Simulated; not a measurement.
Reactions of `[SiH3]C[CH2][GeH3]`.

Computed with an electronic-structure code on PBE0-D4/def2-TZVP structures; ΔE is electronic, products minus reactants. CCSD(T)/CBS is the MP2 limit (def2-TZVPP, def2-QZVPP) plus CCSD(T) − MP2 in def2-TZVPP, frozen cores. This one scheme is used for every species. DFT in def2-TZVPP. def2 core potentials past Kr. For As, Ge, Se, Sn, Te outer-core shells are correlated without core-valence functions, which leaves a few kJ/mol of doubt a bond. Scalar relativity is left out up to krypton. One conformer a species, not always the lowest.

```tsv
reaction	ωB97M-V (eV)
`[SiH3]C[CH2][GeH3]` + `O[AsH2]` → `O[AsH][GeH3]` + `CC[SiH3]`	-0.54
`[SiH3]C[CH2][GeH3]` + H₂O → `O[CH2][GeH3]` + `C[SiH3]`	0.51
`[SiH3]C[CH2][GeH3]` + H₂ → GeH₄ + `CC[SiH3]`	-0.43
`[SiH3]C[CH2][GeH3]` + `O[SiH2]F` → `F[SiH2][O][GeH3]` + `CC[SiH3]`	-0.59
`[SiH3]C[CH2][GeH3]` + `C[S][Sn][OH]` → `C[S][Sn][O][SiH3]` + `C[CH2][GeH3]`	-1.18
`[SiH3]C[CH2][GeH3]` + H₂ → `[CH3][GeH3]` + `C[SiH3]`	-0.84
`[SiH3]C[CH2][GeH3]` + `C=C[Se][SiH2]O` → `C=C[Se][GeH3]` + `O[SiH2]CC[SiH3]`	-0.01
`[SiH3]C[CH2][GeH3]` + `C#CO` → `OC#C[SiH3]` + `C[CH2][GeH3]`	-0.53
`[SiH3]C[CH2][GeH3]` + `OCS` → `OC[S][GeH3]` + `CC[SiH3]`	-0.71
`[SiH3]C[CH2][GeH3]` + `C[SiH2][TeH]` → `[SiH3]C[SiH2][TeH]` + `C[CH2][GeH3]`	-0.12
```

(1) Give the CCSD(T)/CBS values in the same order. (An estimate is asked.)

Largest T1 diagnostic: 0.016, for `C[S][Sn][OH]`.

Results:

(1) The program gave: -0.50, 0.62, -0.36, -0.54, -1.21, -0.79, 0.05, -0.54, -0.68, -0.13 eV.

Wall times of runs on species here (2 to 15 atoms): PBE0-D4/def2-TZVPP single point (24 runs), 0.05 to 8.5 s each on 2 to 4 threads, plus one NVIDIA H100 GPU for 3 of the runs; PBE0-D4/def2-TZVP vibrational analysis (19 runs), 0.15 s to 3.2 min each on 2 to 4 threads, plus one NVIDIA H100 GPU for one of the runs. They ran on various AMD EPYC, Arm Neoverse and Intel Xeon processors (where recorded). Some hosts and some GPUs were shared, and the program was a development build.
